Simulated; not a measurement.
Program: an electronic-structure code.

input.yaml

```yaml
crystal:
  periodic: [false, false, false]
  atoms:
    - { symbol: Sn, position_ang: [0.781584, 0.16098, -0.608962] }
    - { symbol: H, position_ang: [0.897802, -0.019575, 1.086059] }
    - { symbol: H, position_ang: [2.357043, 0.128929, -1.27902] }
    - { symbol: H, position_ang: [0.045203, 1.655234, -0.98556] }
    - { symbol: H, position_ang: [-0.130319, -1.123266, -1.269503] }
    - { symbol: P, position_ang: [-3.093491, -0.34571, 1.761746] }
    - { symbol: H, position_ang: [-3.442851, -1.710247, 1.862612] }
    - { symbol: H, position_ang: [-4.405769, 0.144745, 1.939612] }
    - { symbol: H, position_ang: [-2.709703, -0.203192, 3.113216] }
basis:
  gaussian: { orbitals: def2-SVP }
hamiltonian:
  xc: hf
neb:
  order_check: false
  images: 5
  f_tol: 0.05
  max_iterations: 8
  final_atoms:
    - { symbol: Sn, position_ang: [-0.59820404, -0.03902381, -0.91429987] }
    - { symbol: H, position_ang: [0.08737215, 0.17685338, 4.43966366] }
    - { symbol: H, position_ang: [0.93427552, -0.24652943, -0.18542014] }
    - { symbol: H, position_ang: [-0.67354715, 1.4926628, -1.66973443] }
    - { symbol: H, position_ang: [-0.84149405, -1.26257343, -2.08544258] }
    - { symbol: P, position_ang: [-2.36085035, -0.1067981, 0.91061682] }
    - { symbol: H, position_ang: [-3.46958163, -0.15168691, 0.03340646] }
    - { symbol: H, position_ang: [-2.29544642, -1.5052194, 1.11068987] }
    - { symbol: H, position_ang: [-0.48302504, 0.33021289, 3.98072022] }
  initial_path:
    images:
      - { positions_ang: [[0.781584, 0.16098, -0.608962], [0.897802, -0.019575, 1.086059], [2.357043, 0.128929, -1.27902], [0.045203, 1.655234, -0.98556], [-0.130319, -1.123266, -1.269503], [-3.093491, -0.34571, 1.761746], [-3.442851, -1.710247, 1.862612], [-4.405769, 0.144745, 1.939612], [-2.709703, -0.203192, 3.113216]] }
      - { positions_ang: [[0.51119879, 0.11077966, -0.42135047], [0.6059775, 0.06289538, 1.40133298], [2.10197567, 0.10814351, -1.07776257], [-0.29184792, 1.53695989, -0.90386735], [-0.33887122, -1.25436836, -0.99664786], [-2.93538713, -0.25880756, 1.47578201], [-3.40781027, -1.50724404, 1.31514491], [-3.80506584, -0.02721075, 2.05794735], [-2.14067056, -0.08324974, 2.769621]] }
      - { positions_ang: [[0.24081357, 0.06057932, -0.23373895], [0.31415299, 0.14536577, 1.71660696], [1.84690833, 0.08735802, -0.87650514], [-0.62889884, 1.41868578, -0.8221747], [-0.54742345, -1.38547072, -0.72379271], [-2.77728326, -0.17190511, 1.18981802], [-3.37276954, -1.30424109, 0.76767781], [-3.20436268, -0.19916649, 2.1762827], [-1.57163813, 0.03669253, 2.426026]] }
      - { positions_ang: [[-0.02957164, 0.01037898, -0.04612742], [0.02232849, 0.22783615, 2.03188094], [1.591841, 0.06657252, -0.67524771], [-0.96594976, 1.30041167, -0.74048204], [-0.75597567, -1.51657307, -0.45093757], [-2.6191794, -0.08500267, 0.90385403], [-3.33772881, -1.10123813, 0.22021072], [-2.60365952, -0.37112224, 2.29461805], [-1.00260569, 0.15663479, 2.08243101]] }
      - { positions_ang: [[-0.21911577, -0.00608861, -0.33551824], [0.04400971, 0.21084189, 2.83447518], [1.37265251, -0.03779479, -0.51197185], [-0.86848223, 1.36449538, -1.05023284], [-0.7844818, -1.43190653, -0.99577257], [-2.53306971, -0.09226781, 0.90610829], [-3.38167975, -0.78472105, 0.15794264], [-2.50092182, -0.74915463, 1.89997532], [-0.82941214, 0.21449416, 2.71519408]] }
      - { positions_ang: [[-0.4086599, -0.02255621, -0.62490906], [0.06569093, 0.19384764, 3.63706942], [1.15346401, -0.14216211, -0.348696], [-0.77101469, 1.42857909, -1.35998363], [-0.81298792, -1.34723998, -1.54060758], [-2.44696003, -0.09953296, 0.90836256], [-3.42563069, -0.46820398, 0.09567455], [-2.39818412, -1.12718701, 1.5053326], [-0.65621859, 0.27235352, 3.34795715]] }
      - { positions_ang: [[-0.59820404, -0.03902381, -0.91429987], [0.08737215, 0.17685338, 4.43966366], [0.93427552, -0.24652943, -0.18542014], [-0.67354715, 1.4926628, -1.66973443], [-0.84149405, -1.26257343, -2.08544258], [-2.36085035, -0.1067981, 0.91061682], [-3.46958163, -0.15168691, 0.03340646], [-2.29544642, -1.5052194, 1.11068987], [-0.48302504, 0.33021289, 3.98072022]] }
  n_images: 5
```

Launched with:

```bash
$ dft run input.yaml --threads 1 --pin off --max-ram 2048MiB --backend cpu --events-out ev --progress --plain --runs-dir out
```

Problem. Does this input run?

Solution. The program refused the input.

```
Error: YAML parse error: error: line 41 column 3: unknown field `n_images`, expected one of images, spring, climbing, order_check, relax_end_points, f_tol, exx_force_gate, max_iterations, max_displacement, density_extrapolation, optimiser, initial_path, freeze_fraction, magnetization_jump, magnetization_bend, levels_near_fermi, parallel_images, constraints, final_atoms
  --> <input>:41:3
   |
39 |       - { positions_ang: [[-0.4086599, -0.02255621, -0.62490906], […
40 |       - { positions_ang: [[-0.59820404, -0.03902381, -0.91429987], …
41 |   n_images: 5
   |   ^ unknown field `n_images`, expected one of images, spring, climbing, order_check, relax_end_points, f_tol, exx_force_gate, max_iterations, max_displacement, density_extrapolation, optimiser, initial_path, freeze_fraction, magnetization_jump, magnetization_bend, levels_near_fermi, parallel_images, constraints, final_atoms
```

The run behind this (9 atoms in its input) lasted 0.02 s of wall time on one thread of Arm Neoverse V1. The host was shared, and the program was a development build.
